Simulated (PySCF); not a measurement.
## C$_{5}$H$_{11}$BO$_{2}$: full NMR table

- Formula: C5H11BO2
- SMILES: C=CCB(OC)OC
- InChI: InChI=1S/C5H11BO2/c1-4-5-6(7-2)8-3/h4H,1,5H2,2-3H3
- Point group of the computed structure: C1
- Carbon signals: 4
- Proton signals: 5

Molfile (atoms numbered from 1):
```
C5H11BO2
     RDKit          3D

 19 18  0  0  0  0  0  0  0  0999 V2000
   -2.8338    0.4928   -0.8343 C   0  0  0  0  0  0  0  0  0  0  0  0
   -1.9414   -0.3137   -0.2527 C   0  0  0  0  0  0  0  0  0  0  0  0
   -1.0290    0.0454    0.8783 C   0  0  0  0  0  0  0  0  0  0  0  0
    0.4762    0.0328    0.3757 B   0  0  0  0  0  0  0  0  0  0  0  0
    1.0765    1.0583   -0.2886 O   0  0  0  0  0  0  0  0  0  0  0  0
    0.4214    2.2523   -0.6193 C   0  0  0  0  0  0  0  0  0  0  0  0
    1.2043   -1.0932    0.5897 O   0  0  0  0  0  0  0  0  0  0  0  0
    2.5217   -1.2132    0.1152 C   0  0  0  0  0  0  0  0  0  0  0  0
   -3.4455    0.1544   -1.6745 H   0  0  0  0  0  0  0  0  0  0  0  0
   -2.9936    1.5177   -0.4821 H   0  0  0  0  0  0  0  0  0  0  0  0
   -1.8307   -1.3343   -0.6428 H   0  0  0  0  0  0  0  0  0  0  0  0
   -1.3090    1.0257    1.2974 H   0  0  0  0  0  0  0  0  0  0  0  0
   -1.1131   -0.7058    1.6807 H   0  0  0  0  0  0  0  0  0  0  0  0
    0.0095    2.7588    0.2702 H   0  0  0  0  0  0  0  0  0  0  0  0
   -0.4046    2.0759   -1.3275 H   0  0  0  0  0  0  0  0  0  0  0  0
    1.1509    2.9277   -1.0893 H   0  0  0  0  0  0  0  0  0  0  0  0
    3.1204   -0.3154    0.3360 H   0  0  0  0  0  0  0  0  0  0  0  0
    2.5393   -1.3698   -0.9763 H   0  0  0  0  0  0  0  0  0  0  0  0
    2.9847   -2.0839    0.6012 H   0  0  0  0  0  0  0  0  0  0  0  0
  1  2  2  0
  2  3  1  0
  3  4  1  0
  4  5  1  0
  5  6  1  0
  4  7  1  0
  7  8  1  0
  1  9  1  0
  1 10  1  0
  2 11  1  0
  3 12  1  0
  3 13  1  0
  6 14  1  0
  6 15  1  0
  6 16  1  0
  8 17  1  0
  8 18  1  0
  8 19  1  0
M  END
```

[PySCF: B3LYP/pcJ-1 coupling constants (spin–dipole term only in couplings to heteroatoms); shieldings: GIAO KT2/pcSseg-1; geometry from PBE0-D3(BJ)/def2-SVP; no solvent; one averaged value for each set of equivalent atoms; no relativistic terms; one conformer]

References, each an isolated molecule treated in the same way: TMS for 1H and 13C; 11B against BF3·OEt2; 17O vs H2O.

| carbon | δC, type | δH (multiplicity, J in Hz) | HMBC from (abs. J ≥ 3 Hz) | span of the C tensor (ppm) |
| --- | --- | --- | --- | --- |
| C1 | 112.5, CH2 | H9 5.01 (ddt, 11.2, 2.7, 1.6); H10 5.07 (ddt, 17.9, 2.7, 2.0) | H12/H13 | 177 |
| C2 | 134.0, CH | 5.74 (ddt, 17.9, 11.2, 9.6) | H12/H13 | 211 |
| C3 | 25.2, CH2 | 1.78 (dt, 9.6, 1.8) | H11, H10, H9 | 39 |
| C6/C8 | 52.6, CH3 | 3.68 (s) | – | 76 |

Other nuclei:
```tsv
atoms	nucleus	environment	δ (ppm)	σ (ppm)
B4	11B	boron bonded to C, 2 O	23.5	76.4
O5/O7	17O	oxygen bonded to C, B	116.0	214.7
```

Selected couplings (Hz, signed; the shortest-range and largest first, 30 at most; isotopes 13C, 1H, 11B): 1J(C1,H9) 168.9, 1J(C1,H10) 162.9, 1J(C2,H11) 159.4, 1J(C6,H14) 147.9, 1J(C3,H12) 128.4, 1J(C1,C2) 75.8, 1J(C3,B4) 70.2, 1J(C2,C3) 38.9, 2J(B4,H12) -8.5, 2J(C2,B4) -4.6, 2J(H9,H10) 2.7, 3J(H10,H11) 17.9, 3J(H9,H11) 11.2, 3J(H11,H12) 9.6, 3J(C1,B4) 4.0, 3J(B4,H14) 3.1, 3J(C3,C6) 2.2, 3J(B4,H11) 1.7, 4J(H10,H12) -2.0, 4J(B4,H10) -1.7, 4J(B4,H9) -1.7, 4J(H9,H12) -1.6.

- δC 134.0: alkene CH; an sp2 carbon of a C=C bond.
- δC 112.5: terminal =CH2 carbon; as expected for a trigonal carbon in a double bond.
- δC 52.6: methyl carbon bonded to O; the inductive effect lowers its shielding.
- δH 3.68: hydrogen on a methyl carbon bonded to O; its carbon carries O, which withdraws density.
- δH 1.78: hydrogen on an allylic sp3 CH2 bonded to B; allylic position.
- The protons at 5.07 and 5.74 share a coupling of 17.9 Hz (vicinal, trans across C=C).
- The protons at 5.01 and 5.74 share a coupling of 11.2 Hz (vicinal, cis across C=C).
- The protons at 5.74 and 1.78 share a coupling of 9.6 Hz (vicinal).

A carbon bonded to boron is broadened by the quadrupolar boron nucleus and is often missing from a measured spectrum. Multiplet labels drop couplings under 1 Hz and merge nearly equal ones. Unscaled 3J(H,H) at this level run about 10 % above measured values. Shifts are as computed. Against solution values, carbons near 30 ppm lie about +2 ppm off and those near 130 ppm about -5 ppm. Of 1211 compounds with measured shifts, 218 miss one by over three times the rms of a fit or turn the order of signals round; such compounds aren't used in these exercises. Couplings across =CH–CH2 type bonds come from one rotamer and its mirror image, and can be 1–2 Hz further off. Experimental scales use liquid or dissolved standards, which lie at an offset from isolated H2O (liquid H2O: subtract about 36 ppm).

Wall times with 19 atoms in the input: KT2/pcSseg-1 NMR shielding, 60 s; B3LYP/pcJ-1 indirect spin-spin coupling, 2.9 min. They ran on one thread (processor not recorded). This isn't a like-for-like benchmark.
